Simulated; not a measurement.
The numbers below are computed, except where a source is named.
The nuclear charge of the neptunium ion Np2+ is varied continuously with 91 electrons held in [Rn] 5f5. Level of theory: Dirac Kohn-Sham, PBEsol, spin-unpolarised, spherical densities, point nucleus; open shells are shared between the two j in proportion to 2j + 1 (a radial shooting solver on a logarithmic mesh with Libxc functionals). By the Hellmann-Feynman theorem dE/dZ = E(electron-nucleus)/Z, the electronic potential at the nucleus.

Z,E (hartree),E(electron-nucleus)/Z (hartree),HOMO,e(HOMO) (eV),<r> HOMO (bohr)
92.6,-28551.4425,-797.657,5f7/2,-9.117,1.592
92.8,-28711.2826,-800.745,5f7/2,-11.393,1.533
93,-28871.7411,-803.841,5f7/2,-13.816,1.484
93.2,-29032.8195,-806.944,5f7/2,-16.367,1.441
93.4,-29194.5195,-810.056,5f7/2,-19.034,1.404
93.6,-29356.8427,-813.177,5f7/2,-21.809,1.370
93.8,-29519.7910,-816.307,5f7/2,-24.684,1.340
94,-29683.3663,-819.447,5f7/2,-27.654,1.312

The central difference of E at Z = 93 is -803.842 hartree, to compare with the third column; the second derivative is -15.5 hartree.

Time and hardware: 8 timed runs behind this took 0.28 to 0.31 s of wall time each (median 0.29 s), on one thread (processor not recorded).
